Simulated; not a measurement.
A further run on trans-Cr(acnac)2 (C₁₀H₁₆CrN₂O₂).

```yaml
crystal:
  periodic: [false, false, false]
  atoms:
    - {symbol: Cr, position_ang: [-0.000234, 0.000203, -0.001093]}
    - {symbol: O, position_ang: [1.955149, 0.019189, -0.011428]}
    - {symbol: C, position_ang: [2.758518, 1.032353, -0.012411]}
    - {symbol: C, position_ang: [4.228042, 0.676985, -0.021053]}
    - {symbol: C, position_ang: [2.360697, 2.380000, -0.005872]}
    - {symbol: C, position_ang: [1.009466, 2.830160, 0.002839]}
    - {symbol: C, position_ang: [0.741893, 4.320299, 0.008287]}
    - {symbol: N, position_ang: [-0.021833, 1.994449, 0.005490]}
    - {symbol: H, position_ang: [4.885990, 1.565498, -0.025259]}
    - {symbol: H, position_ang: [4.464275, 0.054203, 0.866945]}
    - {symbol: H, position_ang: [4.453453, 0.053368, -0.911220]}
    - {symbol: H, position_ang: [3.149136, 3.144420, -0.007580]}
    - {symbol: H, position_ang: [1.674102, 4.914514, 0.012372]}
    - {symbol: H, position_ang: [0.145075, 4.603248, 0.900867]}
    - {symbol: H, position_ang: [0.148879, 4.610227, -0.884652]}
    - {symbol: H, position_ang: [-0.938039, 2.461946, 0.011780]}
    - {symbol: O, position_ang: [-1.955612, -0.019123, 0.008916]}
    - {symbol: C, position_ang: [-2.758736, -1.032507, 0.009014]}
    - {symbol: C, position_ang: [-4.228387, -0.677509, 0.016806]}
    - {symbol: C, position_ang: [-2.360629, -2.380081, 0.002764]}
    - {symbol: C, position_ang: [-1.009287, -2.829954, -0.004329]}
    - {symbol: C, position_ang: [-0.741394, -4.320032, -0.002349]}
    - {symbol: N, position_ang: [0.021759, -1.993962, -0.006773]}
    - {symbol: H, position_ang: [-4.886113, -1.566193, 0.015224]}
    - {symbol: H, position_ang: [-4.455499, -0.058898, 0.910071]}
    - {symbol: H, position_ang: [-4.463242, -0.049876, -0.868103]}
    - {symbol: H, position_ang: [-3.148919, -3.144661, 0.003508]}
    - {symbol: H, position_ang: [-1.672618, -4.914297, -0.045065]}
    - {symbol: H, position_ang: [-0.186197, -4.611448, 0.914288]}
    - {symbol: H, position_ang: [-0.107849, -4.601461, -0.869546]}
    - {symbol: H, position_ang: [0.938154, -2.461089, -0.012429]}
basis:
  gaussian: {orbitals: STO-3G}
magnetization: {spin_polarized: true, initial_magnetization: 4}
hamiltonian: {xc: {name: revPBE0}, dispersion: d3bjatm}
scf: {lower_state_search: light}
output: {forces: true}
```

```sh
$ dft run in.yaml --threads 2 --pin off --events-out ev --progress --plain --max-ram 22528MiB --backend cuda --devices 0, --max-vram 18GiB
```

It prints (some lines left out):

```
Functional definition: revPBE0
  name "revPBE0"
  cite "Zhang & Yang, Phys. Rev. Lett. 80, 890 (1998) doi:10.1103/PhysRevLett.80.890"
  cite "Adamo & Barone, J. Chem. Phys. 110, 6158 (1999) doi:10.1063/1.478522"
  cite "Perdew, Burke & Ernzerhof, Phys. Rev. Lett. 77, 3865 (1996) doi:10.1103/PhysRevLett.77.3865"
  parameter a = 0.25
  parameter kappa = 1.245
  parameter beta = 0.06672455060314922
  exchange = (1 - a)*pbe_x(kappa = kappa, mu = beta*pi^2/3) + a*exact_x
  correlation = pbe_c(beta = beta)
1490 factors; integrals over basis functions are off by at most 2.4e-4 eV
mean field evaluation 1: about -45528.2640 eV, gradient 8.0e1 eV
mean field evaluation 2: about -44997.2861 eV, gradient 1.8e2 eV
mean field evaluation 4: about -45590.6936 eV, gradient 3.0e1 eV
mean field evaluation 8: about -45597.0247 eV, gradient 1.8e1 eV
mean field evaluation 16: about -45599.2722 eV, gradient 2.1e-2 eV
mean field evaluation 32: about -45599.0558 eV, gradient 1.7e0 eV
mean field -45599.27215930 eV, -1675.7423435573 hartree, gradient 2.0e-5 eV, S^2 6.023659; 4 other end points of the search recorded, 0 dependent functions left out
the calculation of the forces begins
reference -45599.27220531 eV, -1675.7423452482 hartree; 67, 63 occupied and 37, 41 virtual orbitals, 1490 factors
Total energy: -45601.23043232 eV, -1675.8143087635 hartree
Atom 0 at    -0.000234     0.000203    -0.001093 Å, force     0.000688    -0.000090     0.000389 eV/Å
Atom 1 at     1.955149     0.019189    -0.011428 Å, force    -2.774943    -2.099815     0.007863 eV/Å
Atom 2 at     2.758518     1.032353    -0.012411 Å, force    -0.408115     1.602256     0.007103 eV/Å
Atom 3 at     4.228042     0.676985    -0.021053 Å, force     1.414027    -0.583991    -0.007297 eV/Å
Atom 4 at     2.360697     2.380000    -0.005872 Å, force     0.174491     0.770600     0.001788 eV/Å
Atom 5 at     1.009466     2.830160     0.002839 Å, force     2.201254     0.712346    -0.008811 eV/Å
Atom 6 at     0.741893     4.320299     0.008287 Å, force    -0.407328     1.159011     0.003704 eV/Å
Atom 7 at    -0.021833     1.994449     0.005490 Å, force    -1.127890    -4.069073    -0.007173 eV/Å
Atom 8 at     4.885990     1.565498    -0.025259 Å, force    -0.274867    -0.263866     0.001203 eV/Å
Atom 9 at     4.464275     0.054203     0.866945 Å, force     0.026160     0.257195    -0.245305 eV/Å
Atom 10 at     4.453453     0.053368    -0.911220 Å, force     0.030148     0.257525     0.244381 eV/Å
Atom 11 at     3.149136     3.144420    -0.007580 Å, force    -0.294990    -0.206790     0.001011 eV/Å
Atom 12 at     1.674102     4.914514     0.012372 Å, force    -0.258630    -0.273780    -0.001214 eV/Å
Atom 13 at     0.145075     4.603248     0.900867 Å, force     0.194876    -0.056535    -0.256448 eV/Å
Atom 14 at     0.148879     4.610227    -0.884652 Å, force     0.193457    -0.058381     0.256769 eV/Å
Atom 15 at    -0.938039     2.461946     0.011780 Å, force    -0.706460     0.711229     0.006196 eV/Å
Atom 16 at    -1.955612    -0.019123     0.008916 Å, force     2.773754     2.099697    -0.006448 eV/Å
Atom 17 at    -2.758736    -1.032507     0.009014 Å, force     0.408084    -1.601900    -0.010645 eV/Å
Atom 18 at    -4.228387    -0.677509     0.016806 Å, force    -1.413133     0.583540     0.010889 eV/Å
Atom 19 at    -2.360629    -2.380081     0.002764 Å, force    -0.174911    -0.769837    -0.001869 eV/Å
Atom 20 at    -1.009287    -2.829954    -0.004329 Å, force    -2.200153    -0.712870     0.003612 eV/Å
Atom 21 at    -0.741394    -4.320032    -0.002349 Å, force     0.405922    -1.159535     0.009742 eV/Å
Atom 22 at     0.021759    -1.993962    -0.006773 Å, force     1.127291     4.069692     0.003627 eV/Å
Atom 23 at    -4.886113    -1.566193     0.015224 Å, force     0.274754     0.263886     0.000081 eV/Å
Atom 24 at    -4.455499    -0.058898     0.910071 Å, force    -0.030004    -0.255967    -0.246425 eV/Å
Atom 25 at    -4.463242    -0.049876    -0.868103 Å, force    -0.025962    -0.258802     0.243581 eV/Å
Atom 26 at    -3.148919    -3.144661     0.003508 Å, force     0.295094     0.206851     0.000665 eV/Å
Atom 27 at    -1.672618    -4.914297    -0.045065 Å, force     0.258591     0.273621     0.009818 eV/Å
Atom 28 at    -0.186197    -4.611448     0.914288 Å, force    -0.181694     0.058798    -0.264864 eV/Å
Atom 29 at    -0.107849    -4.601461    -0.869546 Å, force    -0.206001     0.056480     0.248057 eV/Å
Atom 30 at     0.938154    -2.461089    -0.012429 Å, force     0.706490    -0.711497    -0.003979 eV/Å
Dipole moment:     0.000059     0.000010     0.001875 e Å
```

Hardware: 2 threads of AMD EPYC 7R13 on a shared host and a share (18 GiB) of an NVIDIA H100 80GB HBM3. Wall time 4.2 s, peak host memory 0.98 GiB.
